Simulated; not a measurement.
The cluster KC4. The state is a quartet with charge 0. Geometry r2SCAN-D4/def2-SVP; atoms count from 1.

```xyz
5

K    -0.250    1.810   -1.005
C     0.562   -0.750   -0.027
C    -0.396   -0.723    0.882
C     1.457   -0.632   -0.976
C    -1.372    0.295    1.127
```

At PBE0-D4/def2-TZVP a doublet of charge 0 lies 2.60 eV below the quartet, each at its own geometry. The structure comes from a short search, and lower isomers may exist.

(1) Estimate the Mulliken populations from the PBE0/def2-TZVP orbitals of the program.

(2) Where does the spin sit?

(3) And the Mayer bond orders between heavy atoms (over 0.3)?

Answers

(1) 
| atom | charge (e) | spin (α − β) |
| --- | --- | --- |
| K1 | 0.77 | 0.07 |
| C2 | 0.05 | -0.23 |
| C3 | -0.01 | 0.78 |
| C4 | -0.40 | 0.94 |
| C5 | -0.42 | 1.44 |
Mulliken values depend strongly on the basis.

(2) Summed by element: K 0.07, C 2.93, of 3 unpaired in all. Largest on single atoms: C5 1.44, C4 0.94, C3 0.78.

(3) C2–C3 1.57 (1.32 Å); C2–C4 1.47 (1.31 Å); C3–C5 1.28 (1.43 Å).
